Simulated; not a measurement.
Bi, 83 electrons, occupied as [Xe] 4f14 5d10 6s1.5 6p3 6d0.5 (fractional occupations, a model configuration).

Calculated with a radial shooting solver on a logarithmic mesh with Libxc functionals: Dirac Kohn-Sham, PBE, spin-unpolarised, spherical densities, finite nucleus; open shells are shared between the two j in proportion to 2j + 1; Fermi nuclear charge, rms radius 5.5211 fm.

Energy parts (eV):
| part | energy |
|---|---|
| total | -587074.29 |
| kinetic | 685704.55 |
| electron-nucleus | -1487451.48 |
| Hartree | 225513.26 |
| exchange-correlation | -10840.62 |

Orbitals (lengths in bohr, moments of r in powers of bohr; r(max) is where P^2 peaks; r(90%) holds 90 % of the orbital's charge):
[
 {"orbital": "1s1/2", "occ.": "2", "eigenvalue (eV)": "-90454.70", "r(90%)": "0.0290", "<r>": "0.01580", "<r^2>": "0.0003465", "r(max)": "0.009661"},
 {"orbital": "2s1/2", "occ.": "2", "eigenvalue (eV)": "-16241.68", "r(90%)": "0.103", "<r>": "0.06579", "<r^2>": "0.005190", "r(max)": "0.05643"},
 {"orbital": "2p1/2", "occ.": "2", "eigenvalue (eV)": "-15612.41", "r(90%)": "0.0902", "<r>": "0.05388", "<r^2>": "0.003643", "r(max)": "0.04119"},
 {"orbital": "2p3/2", "occ.": "4", "eigenvalue (eV)": "-13293.01", "r(90%)": "0.102", "<r>": "0.06293", "<r^2>": "0.004823", "r(max)": "0.04902"},
 {"orbital": "3s1/2", "occ.": "2", "eigenvalue (eV)": "-3922.630", "r(90%)": "0.252", "<r>": "0.1710", "<r^2>": "0.03361", "r(max)": "0.1588"},
 {"orbital": "3p1/2", "occ.": "2", "eigenvalue (eV)": "-3636.532", "r(90%)": "0.244", "<r>": "0.1615", "<r^2>": "0.03049", "r(max)": "0.1478"},
 {"orbital": "3p3/2", "occ.": "4", "eigenvalue (eV)": "-3117.228", "r(90%)": "0.266", "<r>": "0.1780", "<r^2>": "0.03680", "r(max)": "0.1636"},
 {"orbital": "3d3/2", "occ.": "4", "eigenvalue (eV)": "-2645.666", "r(90%)": "0.240", "<r>": "0.1545", "<r^2>": "0.02802", "r(max)": "0.1269"},
 {"orbital": "3d5/2", "occ.": "6", "eigenvalue (eV)": "-2535.555", "r(90%)": "0.247", "<r>": "0.1595", "<r^2>": "0.02972", "r(max)": "0.1312"},
 {"orbital": "4s1/2", "occ.": "2", "eigenvalue (eV)": "-902.8307", "r(90%)": "0.541", "<r>": "0.3770", "<r^2>": "0.1606", "r(max)": "0.3564"},
 {"orbital": "4p1/2", "occ.": "2", "eigenvalue (eV)": "-778.0851", "r(90%)": "0.548", "<r>": "0.3778", "<r^2>": "0.1625", "r(max)": "0.3537"},
 {"orbital": "4p3/2", "occ.": "4", "eigenvalue (eV)": "-650.1141", "r(90%)": "0.597", "<r>": "0.4124", "<r^2>": "0.1933", "r(max)": "0.3855"},
 {"orbital": "4d3/2", "occ.": "4", "eigenvalue (eV)": "-446.5534", "r(90%)": "0.619", "<r>": "0.4161", "<r^2>": "0.2000", "r(max)": "0.3763"},
 {"orbital": "4d5/2", "occ.": "6", "eigenvalue (eV)": "-422.6637", "r(90%)": "0.635", "<r>": "0.4271", "<r^2>": "0.2105", "r(max)": "0.3859"},
 {"orbital": "5s1/2", "occ.": "2", "eigenvalue (eV)": "-160.5348", "r(90%)": "1.18", "<r>": "0.8320", "<r^2>": "0.7754", "r(max)": "0.7719"},
 {"orbital": "4f5/2", "occ.": "6", "eigenvalue (eV)": "-158.5322", "r(90%)": "0.693", "<r>": "0.4380", "<r^2>": "0.2291", "r(max)": "0.3399"},
 {"orbital": "4f7/2", "occ.": "8", "eigenvalue (eV)": "-153.0418", "r(90%)": "0.703", "<r>": "0.4442", "<r^2>": "0.2355", "r(max)": "0.3444"},
 {"orbital": "5p1/2", "occ.": "2", "eigenvalue (eV)": "-117.2525", "r(90%)": "1.27", "<r>": "0.8854", "<r^2>": "0.8834", "r(max)": "0.8073"},
 {"orbital": "5p3/2", "occ.": "4", "eigenvalue (eV)": "-92.6130", "r(90%)": "1.40", "<r>": "0.9748", "<r^2>": "1.071", "r(max)": "0.8833"},
 {"orbital": "5d3/2", "occ.": "4", "eigenvalue (eV)": "-32.1385", "r(90%)": "1.81", "<r>": "1.207", "<r^2>": "1.684", "r(max)": "1.016"},
 {"orbital": "5d5/2", "occ.": "6", "eigenvalue (eV)": "-29.1268", "r(90%)": "1.88", "<r>": "1.250", "<r^2>": "1.809", "r(max)": "1.047"},
 {"orbital": "6s1/2", "occ.": "1.5", "eigenvalue (eV)": "-17.2583", "r(90%)": "3.12", "<r>": "2.142", "<r^2>": "5.179", "r(max)": "1.860"},
 {"orbital": "6p1/2", "occ.": "1", "eigenvalue (eV)": "-8.5256", "r(90%)": "3.93", "<r>": "2.633", "<r^2>": "7.943", "r(max)": "2.191"},
 {"orbital": "6p3/2", "occ.": "2", "eigenvalue (eV)": "-6.3582", "r(90%)": "4.50", "<r>": "3.005", "<r^2>": "10.37", "r(max)": "2.484"},
 {"orbital": "6d3/2", "occ.": "0.2", "eigenvalue (eV)": "-0.4327", "r(90%)": "18.9", "<r>": "12.06", "<r^2>": "173.0", "r(max)": "11.62"},
 {"orbital": "6d5/2", "occ.": "0.3", "eigenvalue (eV)": "-0.4223", "r(90%)": "19.2", "<r>": "12.38", "<r^2>": "180.9", "r(max)": "11.89"}
]

The highest occupied level is 6d5/2 at -0.422 eV. Summed over all electrons, <r^2> = 157.9 bohr^2, which gives a Langevin (diamagnetic) susceptibility term of -125 x 10^-6 cm^3/mol.

Cost: the calculation behind this took 0.21 s on one thread of Arm Neoverse V2. The host was shared with other jobs.
